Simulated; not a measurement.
Sg1.5+, 104.5 electrons, occupied as [Rn] 5f14 6d1.5 7s2 7p1 (fractional occupations, a model configuration). Calculated with a radial shooting solver on a logarithmic mesh with Libxc functionals: Dirac Kohn-Sham, BLYP, spin-unpolarised, spherical densities, finite nucleus; open shells are shared between the two j in proportion to 2j + 1; Fermi nuclear charge, rms radius 5.97 fm (estimated from 0.836 A^(1/3) + 0.57 fm).

Unscreened Slater integrals over Kohn-Sham orbitals (cm^-1). Large and small components are both included.

\begin{tabular}{lr}
integral & value \\ \hline
F0(7p3/2,7p3/2) & 52665 \\
F2(7p3/2,7p3/2) & 29031 \\
F0(7p3/2,7p1/2) & 56957 \\
G2(7p3/2,7p1/2) & 28002 \\
F0(7p3/2,6d5/2) & 62926 \\
F2(7p3/2,6d5/2) & 23656 \\
G1(7p3/2,6d5/2) & 12479 \\
G3(7p3/2,6d5/2) & 9860.5 \\
F0(7p3/2,7s1/2) & 60022 \\
G1(7p3/2,7s1/2) & 28706 \\
F0(7p1/2,7p1/2) & 63237 \\
F0(7p1/2,6d5/2) & 72962 \\
G3(7p1/2,6d5/2) & 18405 \\
F0(7p1/2,7s1/2) & 68088 \\
G1(7p1/2,7s1/2) & 45246 \\
F0(6d5/2,6d5/2) & 95868 \\
F2(6d5/2,6d5/2) & 50957 \\
F4(6d5/2,6d5/2) & 33950 \\
F0(6d5/2,7s1/2) & 82285 \\
G2(6d5/2,7s1/2) & 31959 \\
F0(7s1/2,7s1/2) & 74771 \\
\end{tabular}

Timing: the run behind this took 0.23 s (wall time) on one thread (processor not recorded).
